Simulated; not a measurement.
All-electron atom: Hs in [Rn] 5f14 6d4 7s2 7p2 (not the ground configuration).

Method: non-relativistic Kohn-Sham, r2SCAN, spin-polarised, spherical densities, point nucleus; open shells are filled with parallel spins first (spin-orbit coupling, left out, can overturn this in heavy ions); meta-GGA in the generalised Kohn-Sham scheme; relativity is left out, which matters for an element this heavy; computed with a radial shooting solver on a logarithmic mesh with Libxc functionals.

Energy parts (eV):
| part | energy |
|---|---|
| total | -1022036.51 |
| kinetic | 1021863.70 |
| electron-nucleus | -2422921.82 |
| Hartree | 394442.89 |
| exchange-correlation | -15421.28 |

Orbitals (lengths in bohr, moments of r in powers of bohr; r(max) is where P^2 peaks):
| orbital | occ. | eigenvalue (eV) | r(max) | <1/r> |
|---|---|---|---|---|
| 1s up | 1 | -140278.4 | 0.009293 | 107.4 |
| 1s down | 1 | -140278.4 | 0.009293 | 107.4 |
| 2s up | 1 | -25183.02 | 0.05004 | 25.66 |
| 2s down | 1 | -25182.76 | 0.05004 | 25.66 |
| 2p up | 3 | -24487.09 | 0.03867 | 25.70 |
| 2p down | 3 | -24486.89 | 0.03867 | 25.70 |
| 3s up | 1 | -6715.092 | 0.1339 | 10.26 |
| 3s down | 1 | -6715.040 | 0.1339 | 10.26 |
| 3p up | 3 | -6363.238 | 0.1250 | 10.22 |
| 3p down | 3 | -6363.183 | 0.1250 | 10.22 |
| 3d up | 5 | -5706.218 | 0.09692 | 10.19 |
| 3d down | 5 | -5706.080 | 0.09692 | 10.19 |
| 4s up | 1 | -1862.084 | 0.2858 | 4.807 |
| 4s down | 1 | -1862.017 | 0.2858 | 4.807 |
| 4p up | 3 | -1689.860 | 0.2814 | 4.734 |
| 4p down | 3 | -1689.763 | 0.2814 | 4.734 |
| 4d up | 5 | -1366.868 | 0.2675 | 4.601 |
| 4d down | 5 | -1366.710 | 0.2675 | 4.601 |
| 4f up | 7 | -913.8993 | 0.2207 | 4.412 |
| 4f down | 7 | -913.7363 | 0.2207 | 4.412 |
| 5s up | 1 | -445.9037 | 0.5647 | 2.333 |
| 5s down | 1 | -445.5907 | 0.5648 | 2.332 |
| 5p up | 3 | -371.7212 | 0.5747 | 2.249 |
| 5p down | 3 | -371.4194 | 0.5748 | 2.247 |
| 5d up | 5 | -237.8467 | 0.5966 | 2.067 |
| 5d down | 5 | -237.5295 | 0.5969 | 2.066 |
| 6s up | 1 | -74.9513 | 1.168 | 1.021 |
| 6s down | 1 | -72.2706 | 1.162 | 1.034 |
| 5f up | 7 | -70.4744 | 0.6481 | 1.698 |
| 5f down | 7 | -69.8988 | 0.6480 | 1.704 |
| 6p up | 3 | -51.8285 | 1.250 | 0.9287 |
| 6p down | 3 | -48.7264 | 1.240 | 0.9425 |
| 6d up | 4 | -16.3641 | 1.512 | 0.7085 |
| 6d down | 0 | -12.6824 | 1.491 | 0.7100 |
| 7s up | 1 | -8.5262 | 2.821 | 0.3878 |
| 7s down | 1 | -6.3070 | 2.915 | 0.3655 |
| 7p up | 2 | -4.0204 | 3.359 | 0.3161 |
| 7p down | 0 | -2.2677 | 3.461 | 0.3005 |

The highest occupied level is 7p up at -4.020 eV. The configuration is held as typed, so some empty levels lie below it. Spin moment in Bohr magnetons: 6. Summed over all electrons, <r^2> = 111.0 bohr^2, which gives a Langevin (diamagnetic) susceptibility term of -87.9 x 10^-6 cm^3/mol. The spin density at the nucleus is -0.964 e/bohr^3 (1s -0.041, 2s -0.293, 3s -0.341, 4s 0.266, 5s 1.305, 6s -6.220, 7s 4.359). Virial ratio -V/T = 2.00017.

Timing: the calculation behind this needed 0.45 s of wall time on one thread (processor not recorded).
